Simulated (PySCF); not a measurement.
These are PySCF 2.14.0 with PBE-D3(BJ)/def2-TZVP // PBE-D3(BJ)/def2-SVP values and carry that method's errors. Gas-phase values, no solvent. One relaxed conformer stands for a flexible species; it need not be the lowest. 

Reference species: [Zn(CH3)(OCH3)] (neutral, multiplicity 1).

```json
{
  "charge on the central atom (meta-Löwdin)": "1.10 e",
  "LUMO": "-1.13 eV"
}
```

Changed species: [Zn(OCH3)2] (2 of 2 CH3 replaced by OCH3; the reference has 1 of 2 CH3 replaced by OCH3).

Question: Predict the effect on the charge on the central atom (meta-Löwdin) and LUMO.

Answer: the charge on the central atom (meta-Löwdin) rises by 0.13 e, to 1.23 e; the LUMO decreases by 0.94 eV, to -2.07 eV.
